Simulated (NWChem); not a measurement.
```
                SMILES    formula  geometry optimised at
-  -------------------  ---------  ---------------------
A  [CH3][In]([OH])[Br]   CH4BrInO          PBE0/def2-SVP
B   [Cl][Bi]([O]C)[Cl]  CH3BiCl2O    PBE-D3(BJ)/def2-SVP
C        F[Si](Cl)(I)I    SiI2ClF    PBE-D3(BJ)/def2-SVP
D            [ZnH][Br]      ZnHBr    PBE-D3(BJ)/def2-SVP
```

Question: Rank by dipole moment, lowest first, as NWChem gives it at B3LYP/def2-SVP; def2 core potentials past Kr. Flexible species stand in one conformer each, which need not be the lowest.

Answer: C (1.01 D), D (1.72 D), A (2.01 D), B (2.89 D)
